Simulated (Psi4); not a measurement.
C2H9ClSSi2 (SMILES C[SiH](C)S[SiH2]Cl), singlet, geometry from GFN2-xTB. Base run: MP2/def2-SVPD (Psi4).

Here is a job for Psi4.
```
memory 2 GB

molecule mol {
0 1
  Si    1.893210   -0.290489    0.282009
  Cl    1.345437   -2.179551   -0.168918
  S     0.272582    0.889690    0.998832
  Si   -1.210373    0.888975   -0.610203
  C    -2.078549   -0.796149   -0.664106
  C    -2.398319    2.291502   -0.156742
  H     2.822876   -0.308686    1.393404
  H     2.425744    0.304271   -0.934110
  H    -0.472241    1.163100   -1.847441
  H    -2.536834   -1.028197    0.294260
  H    -1.382618   -1.597612   -0.895144
  H    -2.860145   -0.808494   -1.417680
  H    -1.884509    3.247115   -0.122455
  H    -2.842198    2.126091    0.820932
  H    -3.202335    2.368800   -0.881672
}

set basis def2-svpd
set reference rhf
set freeze_core true

energy('mp2')
print_variables()
```

The job was repeated with other settings on one machine. Differences are taken from the largest basis of the diffuse def2 family in the series, which isn't the basis-set limit (def2-TZVPPD: -0.973687 Eh). The cheapest run took very roughly 15 core-seconds.

| setting | basis functions | cost, times the cheapest (rough) | difference in MP2 correlation energy (mEh) |
|---|---|---|---|
| def2-SVPD | 214 | 1 | 176.5 |
| def2-TZVPD | 333 | 2 | 32.2 |
| def2-TZVPPD | 425 | 3 | reference |

Times come from a shared machine, hold the start-up and are rough. Total energies converge more slowly with the basis than energy differences do.
